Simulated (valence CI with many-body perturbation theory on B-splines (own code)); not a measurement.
**Rf91+: calculated level list**

Calculated by relativistic CI+MBPT: three valence electrons over a frozen Dirac-Fock core [Ne], a basis of 11 s, 11 p, 9 d, 7 f, 5 g, 2 h, 1 i functions for each j, with the one-electron correlation potential Σ1, the two-electron term Σ2, the three-electron term Σ3, Breit, model QED; selected CI, second order for the rest (own B-spline code, finite nucleus).

No measured spectrum was set against this ion. As an estimate, large intervals hold to a few tenths of a per cent, small ones and those within an open d or f shell to about a per cent.

Levels 46 to 70 of 70, with energies above the lowest level, (3s^2 3p1/2) J=1/2. "Leading %" is the weight of the configuration and term that name the level; weights of strongly mixed levels are sums over their largest components and can fall short. In the jj column 3d3/2^4 stands for four electrons in 3d with j = 3/2. Lifetimes count E1, E2, E3, M1 and M2 decay at the calculated energies, and are blank where another channel may lead or the interval is too uncertain; long ones can be off by a factor of two.

| No. | Configuration | Term | J | E (× 10³ cm⁻¹) | Leading % | Second component | Lifetime | Leading jj |
| --- | --- | --- | --- | --- | --- | --- | --- | --- |
| 46 | 3s.3p.3d | 2D° | 3/2 | 40485 | 45 | 34 % 3s.3p.3d 2P° | 106 fs | 3s 3p3/2 3d5/2 (99 %) |
| 47 | 3s.3d2 | 4P | 1/2 | 40546 | 36 | 26 % 3s.3d2 2S | 6.36 fs | 3s 3d3/2^2 (70 %) |
| 48 | 3s.3p.3d | 2F° | 7/2 | 40681 | 70 | 18 % 3s.3p.3d 4D° | 13.2 fs | 3s 3p3/2 3d5/2 (100 %) |
| 49 | 3s.3p.3d | 2P° | 1/2 | 40765 | 82 | 9 % 3s.3p.3d 4D° | 246 fs | 3s 3p3/2 3d5/2 (99 %) |
| 50 | 3s.3p.3d | 2P° | 3/2 | 40912 | 72 | 10 % 3s.3p.3d 4P° | 12.9 fs | 3s 3p3/2 3d5/2 (100 %) |
| 51 | 3s.3p.3d | 2D° | 5/2 | 40933 | 61 | 22 % 3s.3p.3d 2F° | 13.5 fs | 3s 3p3/2 3d5/2 (99 %) |
| 52 | 3p.3d2 | 4G° | 5/2 | 42041 | 50 | 38 % 3p.3d2 2F° | 70.2 fs | 3p1/2 3d3/2^2 (100 %) |
| 53 | 3p.3d2 | 2P° | 1/2 | 42620 | 50 | 36 % 3p.3d2 4D° | 21.0 fs | 3p1/2 3d3/2^2 (100 %) |
| 54 | 3p.3d2 | 2D° | 3/2 | 42638 | 43 | 32 % 3p.3d2 4F° | 10.8 fs | 3p1/2 3d3/2^2 (100 %) |
| 55 | 3p2.3d | 4D | 7/2 | 42704 | 47 | 26 % 3p2.3d 4F | 23.8 fs | 3p1/2 3p3/2 3d5/2 (92 %) |
| 56 | 3p2.3d | 2G | 9/2 | 42747 | 53 | 27 % 3p2.3d 4F | 63.3 fs | 3p1/2 3p3/2 3d5/2 (81 %) |
| 57 | 3p2.3d | 2P | 3/2 | 42840 | 50 | 18 % 3p2.3d 4P | 29.2 fs | 3p1/2 3p3/2 3d5/2 (90 %) |
| 58 | 3p2.3d | 2D | 5/2 | 42862 | 37 | 14 % 3p2.3d 2F | 47.6 fs | 3p1/2 3p3/2 3d5/2 (79 %) |
| 59 | 3s.3d2 | 4F | 7/2 | 42945 | 37 | 27 % 3p2.3d 2F | 38.1 fs | 3p1/2 3p3/2 3d5/2 (50 %) |
| 60 | 3p2.3d | 4P | 5/2 | 43044 | 42 | 28 % 3p2.3d 2F | 21.7 fs | 3p1/2 3p3/2 3d5/2 (88 %) |
| 61 | 3s.3d2 | 4F | 5/2 | 43134 | 56 | 16 % 3s.3d2 4P | 17.7 fs | 3s 3d3/2 3d5/2 (93 %) |
| 62 | 3p2.3d | 2P | 1/2 | 43138 | 36 | 30 % 3p2.3d 2S | 93.6 fs | 3p1/2 3p3/2 3d5/2 (70 %) |
| 63 | 3p2.3d | 2D | 3/2 | 43216 | 41 | 15 % 3p2.3d 4D | 20.5 fs | 3p1/2 3p3/2 3d5/2 (76 %) |
| 64 | 3s.3d2 | 4P | 3/2 | 43222 | 68 | 12 % 3s.3d2 2D | 23.4 fs | 3s 3d3/2 3d5/2 (94 %) |
| 65 | 3s.3d2 | 4F | 7/2 | 43234 | 37 | 28 % 3s.3d2 2G | 17.0 fs | 3s 3d3/2 3d5/2 (64 %) |
| 66 | 3s.3d2 | 2G | 9/2 | 43396 | 60 | 21 % 3s.3d2 4F | 11.6 fs | 3s 3d3/2 3d5/2 (80 %) |
| 67 | 3s.3d2 | 2G | 7/2 | 43484 | 52 | 21 % 3s.3d2 2F | 12.2 fs | 3s 3d3/2 3d5/2 (77 %) |
| 68 | 3s.3d2 | 2F | 5/2 | 43490 | 39 | 24 % 3s.3d2 4P | 10.4 fs | 3s 3d3/2 3d5/2 (74 %) |
| 69 | 3s.3d2 | 2P | 3/2 | 43593 | 35 | 18 % 3s.3d2 2D | 10.3 fs | 3s 3d3/2 3d5/2 (71 %) |
| 70 | 3s.3d2 | 2P | 1/2 | 43699 | 45 | 24 % 3s.3d2 4P | 9.67 fs | 3s 3d3/2 3d5/2 (69 %) |

Where two levels of one J and parity lie close, their mixing, g and order are uncertain.

The run behind this took 98 s (wall time) on one thread of Arm Neoverse V1. The host was shared, so the time is rough.
